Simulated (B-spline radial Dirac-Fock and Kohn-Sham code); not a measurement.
Run log: Fr⁴⁺

ΔSCF core binding energies without Breit or QED terms, calculated with an atomic code on a B-spline grid. Keys: rel is the Hamiltonian (dirac, or spin-free x2c and nr, where L3 and M5 stand for the whole 2p and 3d shells), method is hf or an exchange,correlation pair (spin-unpolarised, also for the hole states), nuc the nuclear model, radius_factor scales its radius, rmax is the box in bohr, h the logarithmic mesh step, order the B-spline order, points the quadrature points per cell, c_factor scales the speed of light, and damp, ndamp, maxit and tol steer the iteration. The run stops when the commutator error falls below 10·tol·max(1, Z/10), or the numerical noise floor, and the energy has settled to about 1e-8 Ha; the virial ratio is −V/T.

Input (task.json):

```json
{"items": [{"Z": 87, "q": 4, "cfg": [[1, 0, 2], [2, 0, 2], [2, 1, 6], [3, 0, 2], [3, 1, 6], [3, 2, 10], [4, 0, 2], [4, 1, 6], [4, 2, 10], [4, 3, 14], [5, 0, 2], [5, 1, 6], [5, 2, 10], [6, 0, 2], [6, 1, 3]], "A": 223, "rrms": 5.6951, "do": "settings", "holes": ["K", "L3", "M5"],
  "settings": [{"rel": "nr", "method": "hf", "nuc": "sphere", "radius_factor": 1.0, "rmax": 45.0, "h": 0.3, "order": 8, "points": 10, "c_factor": 1.0, "maxit": 60, "damp": 0.2, "ndamp": 3, "tol": 1e-08}]}]}
```

Command: `python xray2_run.py task.json out`

Ground-state iterations:

```
iter   energy (Ha)        error
   1   -22464.41784071  3.74e+00
   2   -22470.06323315  4.68e-01
   3   -22472.12463462  1.90e-01
   4   -22472.33962567  6.53e-02
   5   -22472.35517618  4.36e-02
   6   -22472.36772326  4.53e-04
   7   -22472.36772562  3.50e-05
   8   -22472.36772563  3.77e-06
   9   -22472.36772563  6.11e-07
```

The ground state converged in 9 iterations, with total energy -22472.36773 Ha, virial ratio 2.00000 and highest orbital energy -51.07 eV. ΔSCF binding energies: K (1s) 90003.1 eV, L3 (2p3/2) 14996.7 eV, M5 (3d5/2) 3134.2 eV.
